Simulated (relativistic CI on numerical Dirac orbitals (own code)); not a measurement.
Electric-dipole lines of Db IV

Computed by Dirac-Coulomb-Breit CI, separate exchange-only KLI orbitals for each configuration, a model potential for QED, valence Slater integrals scaled by 0.85, P86 correlation energy added to each configuration (own radial code, finite nucleus).

Configurations in the expansion (outside the closed core [Rn]): 5f14.6d2, 5f14.7s2, 5f14.6d.7p, 5f14.7s.7p, 5f14.6d.6f, 5f14.6d.8s, 5f14.6d.7d, 5f14.7s.8s, 5f14.6f2, 5f14.6d.8p, 5f14.7p2, 5f14.6f.7s, 5f14.6d.8d, 5f14.6d.7f, 5f14.5g2, 5f13.6d3. Levels of other configurations are missing.

| λ vac (Å) | Lower | Upper | A (s⁻¹) | E lower (cm⁻¹) | E upper (cm⁻¹) |
| --- | --- | --- | --- | --- | --- |
| 633.70 | 5f14.6d2 3F_3 [2] | 5f14.6d.6f 3G°_4 [68] | 4.98e+09 | 7635.7 | 165439.0 |
| 639.46 | 5f14.6d2 3F_2 [1] | 5f14.6d.6f 3G°_3 [55] | 5.00e+09 | 0.0 | 156382.4 |
| 644.86 | 5f14.6d2 3F_2 [1] | 5f14.6d.6f 3F°_3 [48] | 3.68e+09 | 0.0 | 155072.7 |
| 648.75 | 5f14.6d2 3F_2 [1] | 5f14.6d.6f 3F°_2 [45] | 2.97e+09 | 0.0 | 154143.4 |
| 652.76 | 5f14.6d2 3F_4 [4] | 5f14.6d.6f 3G°_5 [71] | 7.72e+09 | 13300.0 | 166494.9 |
| 657.29 | 5f14.6d2 3F_4 [4] | 5f14.6d.6f 3G°_4 [68] | 2.14e+09 | 13300.0 | 165439.0 |
| 660.73 | 5f14.6d2 1D_2 [5] | 5f14.6d.6f 3F°_3 [67] | 3.36e+09 | 14058.5 | 165407.2 |
| 674.55 | 5f14.6d2 1G_4 [8] | 5f14.6d.6f 1H°_5 [82] | 9.48e+09 | 22640.5 | 170886.6 |
| 680.47 | 5f14.6d2 3F_3 [2] | 5f14.6d.6f 3H°_4 [46] | 3.54e+09 | 7635.7 | 154593.1 |
| 694.93 | 5f14.6d2 3P_2 [9] | 5f14.6d.6f 3D°_3 [76] | 3.33e+09 | 24242.9 | 168143.3 |
| 699.25 | 5f14.6d2 3F_4 [4] | 5f14.6d.6f 3H°_5 [53] | 2.41e+09 | 13300.0 | 156311.0 |
| 699.70 | 5f14.6d2 3P_2 [9] | 5f14.6d.6f 3D°_3 [73] | 2.97e+09 | 24242.9 | 167161.3 |
| 702.38 | 5f14.6d2 3P_1 [7] | 5f14.6d.6f 3P°_2 [57] | 4.06e+09 | 15801.8 | 158174.6 |
| 1162.9 | 5f14.6d.7p 1F°_3 [25] | 5f14.7p2 3P_2 [104] | 3.71e+09 | 96402.5 | 182395.9 |
| 1170.6 | 5f14.6d.7p 3F°_2 [11] | 5f14.6d.7d 3G_3 [30] | 2.60e+09 | 56313.7 | 141740.4 |
| 1177.7 | 5f14.6d.7p 3F°_3 [16] | 5f14.6d.7d 3F_4 [50] | 1.79e+09 | 70786.7 | 155701.1 |
| 1207.8 | 5f14.6d.7p 3F°_3 [16] | 5f14.6d.7d 3F_3 [43] | 1.32e+09 | 70786.7 | 153583.5 |
| 1243.6 | 5f14.6d2 3F_4 [4] | 5f14.6d.7p 3F°_4 [22] | 4.92e+08 | 13300.0 | 93714.7 |
| 1326.8 | 5f14.6d2 3F_3 [2] | 5f14.6d.7p 3D°_2 [17] | 9.05e+08 | 7635.7 | 83002.7 |
| 1355.7 | 5f14.6d2 1G_4 [8] | 5f14.6d.7p 1F°_3 [25] | 1.64e+09 | 22640.5 | 96402.5 |
| 1374.3 | 5f14.6d2 3F_4 [4] | 5f14.6d.7p 3F°_3 [18] | 1.11e+09 | 13300.0 | 86064.2 |
| 1583.5 | 5f14.6d2 3F_3 [2] | 5f14.6d.7p 3F°_3 [16] | 3.46e+08 | 7635.7 | 70786.7 |
| 1589.8 | 5f14.6d.7p 1F°_3 [25] | 5f14.6d.7d 1G_4 [59] | 1.77e+09 | 96402.5 | 159302.7 |
| 1610.7 | 5f14.6d.7p 3F°_4 [22] | 5f14.6d.7d 3G_5 [51] | 2.03e+09 | 93714.7 | 155798.6 |
| 1613.4 | 5f14.6d.7p 3D°_2 [17] | 5f14.6d.7d 3F_3 [34] | 1.60e+09 | 83002.7 | 144983.2 |
| 1647.6 | 5f14.6d.7p 3F°_3 [18] | 5f14.6d.7d 3G_4 [36] | 1.58e+09 | 86064.2 | 146759.5 |
| 1775.8 | 5f14.6d2 3F_2 [1] | 5f14.6d.7p 3F°_2 [11] | 3.37e+08 | 0.0 | 56313.7 |
| 3303.9 | 5f14.6d.8s 3D_3 [37] | 5f14.6d.8p 3F°_4 [95] | 3.09e+08 | 147819.2 | 178086.1 |
| 3459.5 | 5f14.6d.8s 3D_2 [29] | 5f14.6d.8p 3F°_3 [69] | 2.76e+08 | 137237.5 | 166143.5 |
| 3511.5 | 5f14.6d.8p 3F°_3 [69] | 5f14.6d.8d 3G_4 [143] | 4.20e+08 | 166143.5 | 194621.5 |

Terms are leading LS components. Brackets give the number of a level in order of energy, since labels repeat. The list gives strong lines, with weight on those to low levels, without lines whose two gauges differ by over a factor of 2.5, among the lowest 200 of 365 levels, so that lines to higher ones, which can be the strongest, are missing, and without lines across small gaps between configurations, and without 8 lines that miss the measured interval by over 3.5 %, start from a term whose rates miss tabulated ones by over 60 %, have gauges far apart or, lacking measured levels, span too small a gap for the errors found; lines with a level outside our table were not tested and can miss by more. Levels whose partners in the same complex of configurations lie outside the list can be far off, and so can their lines. Rates are taken at the computed energies, electric ones in the length gauge.

For a near-neutral ion this model can misplace configurations by up to about 10,000 cm⁻¹ (more where the count of f electrons changes) and terms by 10 to 25 % of their spread. Rates follow the energies as ν³ (E1, M1) or ν⁵ (E2), so they and the lifetimes can be off by large factors. The fine structure of a lone outer electron comes out too small, for d and f at times inverted, and misplaced configurations move strength between like terms.

LS names give the leading component of a level, which can be under half, so a name can repeat, a term be missing and a line seem to break the LS rules.

Timing: the calculation behind this took 2.6 s (wall time) on one thread (processor not recorded).
